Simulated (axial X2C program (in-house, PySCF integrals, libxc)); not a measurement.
## Worked dissociation energy of CmAt: CCSD, scalar-relativistic

Computed with an in-house relativistic program for diatomic molecules. Spin-free means the one-electron spin-free X2C Hamiltonian. Basis: Cm dyall-cv3z [15s17p11d8f4g], At dyall-cv3z [12s14p10d5f1g] (cores contracted in-house); Gaussian nuclei, density fitting, unrestricted open shells. Masses: Cm 247.070 u, At 209.987 u.

Molecular state: M_S = 7/2, Λ = 0 (beyond evenly filled blocks: σα, π+α, π-α, δ+α, δ-α, φ+α, φ-α).

Correlated methods: 17 electrons correlated (number of frozen shells: Cm 6 s, 5 p, 3 d, 1 f; At 5 s, 4 p, 3 d, 1 f), 389 virtual spin orbitals or spinors in MP2, 139 natural virtuals in coupled cluster.

```
E(Cm) (2M_S = 8, M_L = 0) : -31228.141352 hartree
E(At) (2M_S = 1, M_L = 0) : -22867.592391 hartree
E(CmAt) at Re             : -54095.855090 hartree
ωe                        : 127.3 cm⁻¹
ωexe                      : 0.169 cm⁻¹
```

**Question.** Work out De and D0.

**Answer.** De = -31228.141352 + (-22867.592391) − (-54095.855090) = 0.12135 hartree = 3.302 eV. The zero-point energy is ωe/2 − ωexe/4 = 64 cm⁻¹ = 0.008 eV, so D0 = 3.294 eV.

The state is one determinant whose occupation by symmetry is held fixed; it was picked as the lowest of a PBE0 search that is not exhaustive. Dissociation energies refer to the lowest single-determinant-based atoms at the same level and basis. CCSD ran in a truncated set of natural virtual spinors with an MP2 remainder; without triples it tends to underbind. The determinant is spin-polarised beyond a pure state at some levels (its spin-free form has ⟨S²⟩ too high), which makes Re and μ there less reliable. With the outer-core shells frozen, correlated bond lengths of heavy atoms tend to come out a few hundredths of an ångström too long. Spin-free De lacks the spin–orbit lowering of the heavy p-block atom, a tenth of an eV or more for 4p and 5p, up to an eV for 6p and one to two eV for 7p atoms, less what an open-shell molecule gains itself.

Each atomic determinant is the lowest at this level and need not be a pure term. Totals compare only within one Hamiltonian and basis.

Cost: the calculation behind this (2 atoms in its input) needed 3.1 min (wall time) on 2 threads of Arm Neoverse V2. The host was shared with other jobs.
